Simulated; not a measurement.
Values are calculated unless marked as measured or tabulated.
All-electron atom: Hs+ in [Rn] 5f14 6d3 7s2 7p2 (not the ground configuration).

Level of theory: scalar-relativistic Kohn-Sham, LDA (Slater exchange, Perdew-Wang correlation), spin-unpolarised, spherical densities, finite nucleus; Fermi nuclear charge, rms radius 5.97 fm (estimated from 0.836 A^(1/3) + 0.57 fm) (a radial shooting solver on a logarithmic mesh with Libxc functionals).

Energy parts (eV):
total: -1156595.53
kinetic: 1484775.67
electron-nucleus: -3039989.81
Hartree: 415375.86
exchange-correlation: -16757.26

Orbitals (lengths in bohr, moments of r in powers of bohr; <r^-3> diverges for s and p1/2):
orbital  occ.  eigenvalue (eV)  <r^-3>
1s          2        -174018.2       -
2s          2        -34810.83       -
2p          6        -26841.19   97360
3s          2        -9241.230       -
3p          6        -7102.492   25210
3d         10        -5697.547    2337
4s          2        -2590.846       -
4p          6        -1897.473    7193
4d         10        -1362.657   625.3
4f         14        -850.4303   146.4
5s          2        -656.1943       -
5p          6        -427.3440    2000
5d         10        -236.2408   150.6
6s          2        -122.9506       -
6p          6         -64.7455   366.3
5f         14         -61.1071   23.51
6d          3         -20.1204   15.85
7s          2         -19.9042       -
7p          2          -9.7683   42.28

The highest occupied level is 7p at -9.768 eV. The density falls to 0.001 e/bohr^3 at r = 4.85 bohr. Summed over all electrons, <r^2> = 85.13 bohr^2, which gives a Langevin (diamagnetic) susceptibility term of -67.4 x 10^-6 cm^3/mol.

Run time: the calculation behind this took 0.14 s on one thread (processor not recorded).
